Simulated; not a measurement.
Molecule: ZrF3 (charge 0, doublet). SMILES of the parent species: [F][Zr]([F])[F]
Geometry: optimised at B3LYP-D3(BJ)/def2-TZVP.

Unscaled harmonic wavenumbers (cm⁻¹) in rising order, each level at its own minimum reached from this structure; the order of modes can differ between levels, and a negative number is imaginary. B3LYP-D3(BJ)/def2-TZVP: 68, 156, 156, 629, 666, 666.

HF/3-21G: 58, 152, 152, 700, 750, 750. Zero-point energy 3.7 against 3.3 kcal/mol; where all levels lie over 400 cm⁻¹, the wavenumbers are on average 1.121 times those of B3LYP-D3(BJ)/def2-TZVP.

HF/6-31G* with LANL2DZ past Ar: 88, 151, 151, 683, 734, 734. Zero-point energy 3.6 against 3.3 kcal/mol; where all levels lie over 400 cm⁻¹, the wavenumbers are on average 1.096 times those of B3LYP-D3(BJ)/def2-TZVP.

B3LYP/6-31G* with LANL2DZ past Ar: 71, 150, 150, 674, 729, 729. Zero-point energy 3.6 against 3.3 kcal/mol; where all levels lie over 400 cm⁻¹, the wavenumbers are on average 1.086 times those of B3LYP-D3(BJ)/def2-TZVP.
